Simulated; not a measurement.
Reaction (redistribution): `[F][AlH][SiH2]Cl` + `C1N[SiH2]1` → `[AlH2][SiH2]Cl` + `FC1N[SiH2]1`

Isolated molecules relaxed with PBE0-D4/def2-TZVP; ΔE leaves out vibrations. CBS: MP2 limit from def2 TZ/QZ plus the TZ coupled-cluster correction, frozen cores. Each species was taken in one conformer, which may not be the lowest.

```csv
species,HF/def2-SVP energy (Eh)
`[F][AlH][SiH2]Cl`,-1091.25494
`C1N[SiH2]1`,-383.94341
`[AlH2][SiH2]Cl`,-992.39080
`FC1N[SiH2]1`,-482.71688
```

Q: Work out ΔE.

A: ΔE = (-992.39080) + (-482.71688) − (-1091.25494) − (-383.94341) = 0.09067 Eh = +56.9 kcal/mol. CCSD(T)/CBS gives +63.1 kcal/mol.

Largest T1 diagnostic among the species: 0.013.

In def2-TZVPP, CCSD(T) changes the Hartree–Fock value by +1.4 kcal/mol (the triples alone add −0.2 kcal/mol) and MP2 changes it by +4.3 kcal/mol. At CCSD(T), def2-SVP lies −4.9 kcal/mol from the extrapolated value and def2-TZVPP −1.0 kcal/mol. From BLYP to BHLYP (50 % exact exchange), in def2-TZVPP and without D4, ΔE moves by +1.9 kcal/mol.

Wall times of runs on species here (7 to 8 atoms): CCSD(T)/def2-SVP single point (4 runs), 1.1 to 2.5 s each; PBE0-D4/def2-TZVP vibrational analysis (4 runs), 58 to 98 s each. They ran on 2 threads of Arm Neoverse V1 or Intel Xeon 6975P-C. The hosts were shared, and the program was a development build.
